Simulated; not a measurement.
Correlation energies from several functionals, in hartree. Species: Ar [Ar]; Ne [Ne]; Au [Xe] 4f14 5d10 6s1. Calculated with a radial shooting solver on a logarithmic mesh with Libxc functionals: non-relativistic Kohn-Sham, LDA (Slater exchange, Perdew-Wang correlation), spin-polarised, spherical densities, point nucleus. Every spin shell is full or empty, so the densities are truly spherical. Functionals are evaluated on that one density, not self-consistently.

[
 {"functional": "PW92", "Ar": "-1.4232", "Ne": "-0.73980", "Au": "-8.2047"},
 {"functional": "VWN5", "Ar": "-1.4296", "Ne": "-0.74337", "Au": "-8.2383"},
 {"functional": "Wigner", "Ar": "-0.92980", "Ne": "-0.51476", "Au": "-4.2599"},
 {"functional": "Chachiyo", "Ar": "-1.3974", "Ne": "-0.72426", "Au": "-8.1137"},
 {"functional": "PBEsol", "Ar": "-0.81653", "Ne": "-0.40807", "Au": "-5.4093"},
 {"functional": "LYP", "Ar": "-0.75160", "Ne": "-0.38293", "Au": "-4.2844"},
 {"functional": "PW91", "Ar": "-0.76769", "Ne": "-0.37790", "Au": "-5.1821"},
 {"functional": "TPSS", "Ar": "-0.70769", "Ne": "-0.34985", "Au": "-4.8288"},
 {"functional": "SCAN", "Ar": "-0.69222", "Ne": "-0.34405", "Au": "-4.8760"},
 {"functional": "r2SCAN", "Ar": "-0.69880", "Ne": "-0.34623", "Au": "-4.8899"},
 {"functional": "Tao-Mo", "Ar": "-0.64897", "Ne": "-0.31066", "Au": "-4.7234"}
]

Cost: 3 timed runs behind this took 0.1 to 0.32 s of wall time each, on one thread (processor not recorded).
